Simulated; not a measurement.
[Co(CO)4]- (CoC4O4⁻), 9 atoms. Hardware: 4 threads of Arm Neoverse V1 on a shared host.

The 6-31G sets use Cartesian d functions. Correlated methods freeze 13 core orbitals; core or outer-core shells of Co are correlated, in sets that lack core-valence functions.

How many basis functions does each of these runs have, and roughly what does it cost? PBE0-D4/def2-TZVPD, charge -1 singlet, energy, from earlier orbitals; PBE0-D4/def2-TZVPD, charge 0 doublet at the geometry of the charge -1 singlet, energy; r2SCAN-D4/def2-TZVPD, charge -1 triplet at the geometry of the charge -1 singlet, energy, from earlier orbitals; BLYP-D4/def2-TZVPD, charge -1 singlet, energy, from earlier orbitals; B3LYP-D4/6-31G, charge -1 singlet, energy; RPA@PBE/def2-TZVPD, charge -1 singlet, energy, from earlier orbitals; r2SCAN-D4/def2-SVPD, charge 0 doublet, relaxation, 9 steps; MP2/def2-TZVPD, charge -1 singlet, energy, from earlier orbitals; PBE-D4/def2-TZVPD, charge -1 triplet at the geometry of the charge -1 singlet, energy, from earlier orbitals; PBE0-D4/def2-TZVPD, charge -1 triplet at the geometry of the charge -1 singlet, energy; PBE0-D4/def2-SVPD, charge -1 singlet, energy, from earlier orbitals; PBE-D4/def2-TZVPD, charge -1 singlet, energy and forces, from earlier orbitals.

Other jobs shared the machine, so times can vary by a factor of up to 3. A dash marks memory too small to be measured apart from the calling script's.

```tsv
run	functions	fitting or Cholesky vectors	wall time	peak host memory (GiB)
B3LYP-D4/6-31G, charge -1 singlet, energy	101	1086	1.9 s	–
PBE0-D4/def2-SVPD, charge -1 singlet, energy, from earlier orbitals	206	1862	5.5 s	0.78
BLYP-D4/def2-TZVPD, charge -1 singlet, energy, from earlier orbitals	356	1895	7.5 s	0.74
PBE-D4/def2-TZVPD, charge -1 singlet, energy and forces, from earlier orbitals	356	1895	8 s	–
PBE0-D4/def2-TZVPD, charge -1 singlet, energy, from earlier orbitals	356	1997	12 s	1.3
RPA@PBE/def2-TZVPD, charge -1 singlet, energy, from earlier orbitals	356	2368	20 s	1.5
PBE-D4/def2-TZVPD, charge -1 triplet at the geometry of the charge -1 singlet, energy, from earlier orbitals	356	1895	41 s	1.7
r2SCAN-D4/def2-TZVPD, charge -1 triplet at the geometry of the charge -1 singlet, energy, from earlier orbitals	356	1895	64 s	1.8
MP2/def2-TZVPD, charge -1 singlet, energy, from earlier orbitals	356	2368	73 s	1.9
r2SCAN-D4/def2-SVPD, charge 0 doublet, relaxation, 9 steps	206	1801	73 s	–
PBE0-D4/def2-TZVPD, charge 0 doublet at the geometry of the charge -1 singlet, energy	356	1997	2.4 min	1.9
PBE0-D4/def2-TZVPD, charge -1 triplet at the geometry of the charge -1 singlet, energy	356	1997	2.8 min	1.9
```
